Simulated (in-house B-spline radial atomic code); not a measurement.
Settings and results of a run for the fermium ion Fm²⁺. Computed with a B-spline radial code for spherical atoms: scalar-relativistic (X2C) OLYP, spin-polarised, spherical fractional occupations, Fermi nucleus of rms radius 5.88517 fm.

Command:
```bash
python run_scf.py task.json out
```
Settings (nuclear radius in fm, mass in u):
```
Z                100
configuration    [Rn] 5f12
hamiltonian      x2c
method           optx,lyp
spin_polarised   True
nucleus          fermi
rms_radius       5.88517
atomic_mass      257.09511
speed_of_light   137.035999084
```

Output (hartree, bohr):
```
 radial grid: 80 intervals, B-splines of order 8, outer radius 60 bohr

 iter        energy (Eh)    residual
    1      -34749.307185    2.04e+00
    2      -34751.335619    3.05e-01
    3      -34753.729501    1.03e-01
    4      -34753.895672    2.85e-02
    5      -34753.781156    5.83e-02
    6      -34753.921989    1.33e-02
    7      -34753.929022    3.57e-03
    8      -34753.929528    1.44e-04
    9      -34753.929529    4.00e-05
   10      -34753.929529    2.28e-06
   11      -34753.929529    1.02e-07

 total energy                    -34753.92953
 kinetic                           44800.6035
 electron-nucleus                 -91797.2195
 Hartree                           12824.7695
 exchange-correlation               -582.0830

 orbital      occ     eigenvalue          <r>       <r^2>       <1/r>       r_max
 1s up      1.000     -5212.1753    0.0110079 0.000178453     170.989    0.005798
 1s down    1.000     -5212.1753    0.0110079 0.000178453     170.989    0.005798
 2s up      1.000     -1007.4129    0.0491935  0.00294631     41.5419     0.04201
 2s down    1.000     -1007.4123    0.0491934   0.0029463     41.5419     0.04201
 2p up      3.000      -819.0621    0.0471145  0.00274441     27.8115     0.03605
 2p down    3.000      -819.0616    0.0471144  0.00274439     27.8115     0.03605
 3s up      1.000      -261.4594      0.12935    0.019327     14.3941      0.1205
 3s down    1.000      -261.4484     0.129348   0.0193264     14.3945      0.1205
 3p up      3.000      -209.9272     0.134881    0.021245     10.8287      0.1245
 3p down    3.000      -209.9156     0.134879   0.0212443      10.829      0.1245
 3d up      5.000      -167.0918      0.12449    0.018114     9.61993      0.1027
 3d down    5.000      -167.0824     0.124487   0.0181131     9.62019      0.1027
 4s up      1.000       -70.0964     0.279162   0.0881701     6.01952      0.2676
 4s down    1.000       -70.0890     0.279168   0.0881724     6.01911      0.2676
 4p up      3.000       -53.2007     0.302778    0.104278     4.79599      0.2884
 4p down    3.000       -53.1942     0.302774    0.104272     4.79587      0.2884
 4d up      5.000       -37.0870     0.314774    0.113993     4.22902      0.2923
 4d down    5.000       -37.0796     0.314753    0.113973     4.22907      0.2923
 5s up      1.000       -16.4938      0.56746    0.360303      2.6802      0.5442
 5s down    1.000       -16.4606     0.567113    0.359872     2.68263       0.544
 5p up      3.000       -11.0341     0.640216    0.460398     2.17696      0.6061
 5p down    3.000       -10.9934     0.639757    0.459768     2.17909      0.6057
 4f up      7.000       -21.3501     0.304689    0.107802     3.87016      0.2496
 4f down    7.000       -21.3390     0.304659    0.107769     3.87026      0.2496
 5d up      5.000        -5.5637     0.744035    0.629042     1.79854      0.6791
 5d down    5.000        -5.5169     0.743574    0.628411     1.80027      0.6786
 6s up      1.000        -2.7477      1.25222     1.75335     1.09406       1.142
 6s down    1.000        -2.7068      1.25633     1.76545     1.08966       1.144
 6p up      3.000        -1.4832      1.57654     2.80391    0.824183       1.385
 6p down    3.000        -1.4550      1.58695      2.8427    0.817927        1.39
 5f up      7.000        -0.7449      1.10031     1.49455     1.22095      0.8252
 5f down    5.000        -0.7006        1.113     1.53977     1.21275      0.8249
```

Cost of the run: 0.44 s on 1 thread of Arm Neoverse V2, with other jobs on the host.

One-electron X2C: radii and densities carry no picture-change correction, so inner-shell <1/r> comes out high (for 1s by about 2 % at Z = 33, 5 % at 54, 10 % at 75, 30 % at 118) and <r> low.
